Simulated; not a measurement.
The gradient vanishes at this geometry of ReO2H3.

```xyz
6

Re    -0.0452    -0.0452     0.1458
H     -0.1303    -0.1303     1.8314
H      1.4695     0.1654    -0.5806
H      0.1654     1.4695    -0.5806
O     -1.6605     0.2010    -0.4080
O      0.2010    -1.6605    -0.4080
```
Charge 0, spin multiplicity 1.

Task: Minimum or saddle, according to PBE/def2-TZVP with def2 ECPs, restricted?

Result: First-order saddle, 697i cm⁻¹. Vibrational wavenumbers (cm⁻¹): 697i, 382, 596, 679, 780, 842, 940, 958, 1123, 1907, 1961, 2036. The lowest imaginary mode moves mainly H4, H3. Stepping along it and relaxing lowers the energy by 54.4 kcal/mol: the bonds are kept, in a shape that is five-coordinate with largest angles of 126° and 121° (that point against this one: sorted bond angles differing by up to 58°), and the point group is then C2v (minimum). Spin–orbit coupling is left out, which matters for heavy atoms.
